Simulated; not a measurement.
Effect of the nuclear size on the francium ion Fr+, [Rn]. All-electron calculation, Dirac Kohn-Sham, relativistic LDA (MacDonald-Vosko exchange, VWN5 correlation), spin-unpolarised, spherical densities, finite nucleus; Fermi nuclear charge, rms radius 5.6951 fm. Program: a radial shooting solver on a logarithmic mesh with Libxc functionals. The rms radius is varied about that value; shifts are against it.

| rms radius (fm) | total energy shift (eV) | density at nucleus (e/bohr^3) | 1s1/2 shift (meV) | 2s1/2 shift (meV) | 5p1/2 shift (meV) | 6s1/2 shift (meV) | 6p1/2 shift (meV) | 6p3/2 shift (meV) | 7s1/2 (empty) shift (meV) |
|---|---|---|---|---|---|---|---|---|---|
| 4.9035 | -56.8 | 4.328e+06 | -22200 | -3540 | -0.313 | -8.15 | 0.237 | 0.684 | -1.15 |
| 5.4901 | -15.1 | 4.092e+06 | -5900 | -943 | -0.085 | -2.17 | 0.063 | 0.182 | -0.306 |
| 5.6951 | 0 | 4.018e+06 | 0.000 | 0.000 | 0.000 | 0.000 | 0.000 | 0.000 | 0.000 |
| 6.0653 | 28.0 | 3.895e+06 | 10900 | 1750 | 0.161 | 4.02 | -0.116 | -0.338 | 0.567 |
| 6.7943 | 85.7 | 3.68e+06 | 33500 | 5340 | 0.505 | 12.3 | -0.354 | -1.03 | 1.74 |

Slopes of the eigenvalues against <r^2> in GHz/fm^2, as finite differences over the two radii next to the reference (eigenvalue slopes, not the field-shift constants of lines): 1s1/2 612000, 2s1/2 97800, 5p1/2 8.95, 6s1/2 225, 6p1/2 -6.52, 6p3/2 -18.9, 7s1/2 (empty) 31.8.

Run times: 5 timed runs behind this took 0.2 to 0.25 s of wall time each (median 0.22 s), on one thread (processor not recorded).
